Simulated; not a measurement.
CH3IOTe, SMILES CO[Te]I.

Geometry optimised at B3LYP-D3(BJ)/def2-SVP. This is a generated structure with no PubChem entry under its InChIKey; it may be hypothetical. The def2 effective core potentials stand for the cores of I, Te; spin–orbit coupling is left out. One conformer was computed; it need not be the lowest.

Two levels are set side by side: PBE/def2-SVPD and CAM-B3LYP/def2-SVPD. Energy differences of separate SCF runs at the same geometry; the states with an electron removed or added have multiplicity 2 and 2. Differences are taken from unrounded values.

```json
[
 {"quantity": "vertical ionisation energy (eV)", "CAM-B3LYP": "8.49", "PBE": "8.04", "PBE minus CAM-B3LYP": "-0.45"},
 {"quantity": "vertical electron affinity (eV)", "CAM-B3LYP": "1.34", "PBE": "1.20", "PBE minus CAM-B3LYP": "-0.14"},
 {"quantity": "vertical singlet–triplet gap (eV)", "CAM-B3LYP": "1.63", "PBE": "1.48", "PBE minus CAM-B3LYP": "-0.15"}
]
```
